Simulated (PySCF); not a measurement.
The aim was a calculation of HSn (SMILES [SnH]), doublet, geometry from GFN2-xTB (such geometries of metal compounds can be far from the true shape) (core potentials on Sn) with M06L/def2-SV(P) in PySCF.

Input for PySCF:
```python
from pyscf import gto, scf, dft

mol = gto.M(
    atom='''
Sn   -0.000000   -0.000000   -0.035442
H     0.000000    0.000000    1.772092
''',
    basis='def2-sv(p)',
    ecp={'Sn': 'def2-sv(p)'},
    charge=1,
    spin=1,
    verbose=3,
)

mf = dft.UKS(mol)
mf.xc = 'm06l'
mf.kernel()
```

What the program printed (banner, timings and long lists left out):

```
Traceback (most recent call last):
  File "input.py", line 3, in <module>
  File "site-packages/pyscf/gto/mole.py", line 119, in M
  File "site-packages/pyscf/gto/mole.py", line 2604, in build
  File "site-packages/pyscf/gto/mole.py", line 2392, in nelec
RuntimeError: Electron number 22 and spin 1 are not consistent
Note mol.spin = 2S = Nalpha - Nbeta, not 2S+1
```

### Question
Diagnose this run.

### Answer
The charge was typed as 1. The run stops with an error: `RuntimeError: Electron number 22 and spin 1 are not consistent`. Mend: charge=0.
```diff
     ecp={'Sn': 'def2-sv(p)'},
-    charge=1,
+    charge=0,
     spin=1,
```
The mended run converges to -214.99476 Eh.
